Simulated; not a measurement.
Results of a calculation; reference values are marked as such.
Ionisation of neutral nobelium, [Rn] 5f14 7s2, to [Rn] 5f14 7s1 as the strength of local exchange is varied. Level of theory: non-relativistic Kohn-Sham, Slater X-alpha exchange (alpha = 2/3 is LDA exchange), no correlation, spin-unpolarised, spherical densities, point nucleus; relativity is left out, which matters for an element this heavy (a radial shooting solver on a logarithmic mesh with Libxc functionals).

| alpha | E(No) (hartree) | exchange (hartree) | IE (eV) | -e of the level emptied (eV) | <r> of it (bohr) |
|---|---|---|---|---|---|
| 0.667 | -32772.5170 | -494.6191 | 4.982 | 2.719 (7s) | 4.637 |
| 0.699 | -32796.2559 | -518.7451 | 5.128 | 2.851 (7s) | 4.589 |
| 0.74 | -32826.6979 | -549.7092 | 5.318 | 3.023 (7s) | 4.530 |
| 0.851 | -32909.2632 | -633.8353 | 5.847 | 3.508 (7s) | 4.380 |
| 0.861 | -32916.7122 | -641.4354 | 5.896 | 3.553 (7s) | 4.368 |
| 1.008 | -33026.4162 | -753.5623 | 6.636 | 4.241 (7s) | 4.189 |

NIST Atomic Spectra Database: 6.626 eV (measured). The Delta-SCF value meets it near alpha = 1.01. Relativity is left out here, which matters for elements this heavy. Spin polarisation and multiplet splitting are left out, so open shells lie too high by an amount that depends on their filling.

Beside tabulated values, note that spin-unpolarised runs miss the spin-polarisation part of the exchange energy of open shells.

Cost: 12 timed runs behind this needed 0.18 to 0.2 s of wall time each (median 0.19 s), on one thread (processor not recorded).
